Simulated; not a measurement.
The numbers below are computed, except where a source is named.
All-electron atom: Cm60+ in [Kr].

Code: a radial shooting solver on a logarithmic mesh with Libxc functionals. Model: Dirac Kohn-Sham, PBEsol, spin-unpolarised, spherical densities, finite nucleus; Fermi nuclear charge, rms radius 5.8153 fm.

Energy parts (eV):
total: -772529.41
kinetic: 986933.35
electron-nucleus: -1883368.01
Hartree: 133893.60
exchange-correlation: -9988.35

Orbitals (lengths in bohr, moments of r in powers of bohr; r(max) is where P^2 peaks):
| orbital | occ. | eigenvalue (eV) | r(max) | small-component weight |
|---|---|---|---|---|
| 1s1/2 | 2 | -131858.8 | 0.007514 | 1.41e-01 |
| 2s1/2 | 2 | -27887.82 | 0.04546 | 3.35e-02 |
| 2p1/2 | 2 | -27092.86 | 0.03201 | 3.37e-02 |
| 2p3/2 | 4 | -22347.50 | 0.04145 | 2.80e-02 |
| 3s1/2 | 2 | -9612.952 | 0.1277 | 1.19e-02 |
| 3p1/2 | 2 | -9256.565 | 0.1178 | 1.19e-02 |
| 3p3/2 | 4 | -8112.229 | 0.1359 | 1.03e-02 |
| 3d3/2 | 4 | -7564.740 | 0.1038 | 1.01e-02 |
| 3d5/2 | 6 | -7335.050 | 0.1086 | 9.69e-03 |
| 4s1/2 | 2 | -4595.286 | 0.2702 | 5.36e-03 |
| 4p1/2 | 2 | -4435.519 | 0.2641 | 5.28e-03 |
| 4p3/2 | 4 | -4046.141 | 0.2923 | 4.76e-03 |
| 4d3/2 | 0 | -3806.332 | 0.2744 | 4.58e-03 |
| 4d5/2 | 0 | -3727.221 | 0.2818 | 4.45e-03 |
| 5s1/2 | 0 | -2680.410 | 0.4781 | 2.99e-03 |
| 5p1/2 | 0 | -2602.176 | 0.4767 | 2.94e-03 |
| 5p3/2 | 0 | -2426.233 | 0.5150 | 2.72e-03 |

The highest occupied level is 4p3/2 at -4046.1 eV. The electron density at the nucleus is 8.665e+06 e/bohr^3. The density falls to 0.001 e/bohr^3 at r = 0.76 bohr.

Cost: the run behind this took 0.09 s of wall time on one thread (processor not recorded).
